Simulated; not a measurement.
Te I, 52 electrons, occupied as [Kr] 4d10 5s2 5p(up 2, down 2) (spins set by hand, not the high-spin state). Method: scalar-relativistic Kohn-Sham, PBE, spin-polarised, spherical densities, finite nucleus; Fermi nuclear charge, rms radius 4.7423 fm; computed with a radial shooting solver on a logarithmic mesh with Libxc functionals.

Normalised radial functions P(r) = r R(r), r in bohr:

```
   r/bohr * 4d, o 5s, + 5p (the largest magnitude, 1.1, reaches the edge; | marks zero, & curves that meet)
 0.001291                             &o
 0.001491                             &o
 0.001736                             &o
 0.002004                             &o
 0.002315                             &o
 0.002673                             &o
 0.003088                             &o
 0.003566                             &o
 0.004118                             & o
 0.004756                             & o
 0.005537                             & o
 0.006394                             & o
 0.007384                             & o
 0.008528                             & o
 0.009849                             &  o
  0.01137                             *+ o
  0.01314                             *+ o
  0.01517                             *+ o
  0.01766                             *+o
   0.0204                             *+o
  0.02356                             * &
   0.0272                             |&+
  0.03142                             |&+
  0.03628                             o* +
   0.0419                            o| *+
  0.04839                           o | *+
  0.05634                          o  |  &
  0.06506                         o   |  +*
  0.07514                         o   |  + *
  0.08678                         o   | +    *
   0.1002                         o   | +      *
   0.1157                           o |+         *
   0.1337                            +o           *
   0.1544                           + | o           *
   0.1797                         +   |   o          *
   0.2075                        +    |     o       *
   0.2397                        +    |     o      *
   0.2768                         +   |     o   *
   0.3197                          +  |  o *
   0.3692                            *&
   0.4264                      *  o   |  +
   0.4924               *     o       |    +
   0.5733        *          o         |      +
   0.6621    *               o        |       +
   0.7646  *                    o     |     +
    0.883  *                         o|  +
     1.02    *                       +|    o
    1.178        *               +    |          o
     1.36            *      +         |               o
    1.571                +*           |                  o
    1.829             +       *       |                   o
    2.112            +           *    |                 o
    2.439             +            *  |               o
    2.817              +            * |           o
    3.253                 +          *|        o
    3.757                   +         *     o
    4.339                      +      *  o
    5.011                        +    * o
    5.833                          +  *o
    6.737                           + &
     7.78                            +&
    8.985                             &
```

4d: eigenvalue -41.654 eV, 1 radial node at r = 0.364 bohr, <r> = 0.972 bohr, 90 % of the charge inside 1.49 bohr. 5s: eigenvalue -15.107 eV, 4 radial nodes at r = 0.0346, 0.137, 0.368, 0.914 bohr, <r> = 2.09 bohr, 90 % of the charge inside 3.07 bohr. 5p: eigenvalue -5.953 eV, 3 radial nodes at r = 0.122, 0.372, 0.999 bohr, <r> = 2.67 bohr, 90 % of the charge inside 4.06 bohr.

The calculation behind this took 0.23 s of wall time on one thread (processor not recorded).
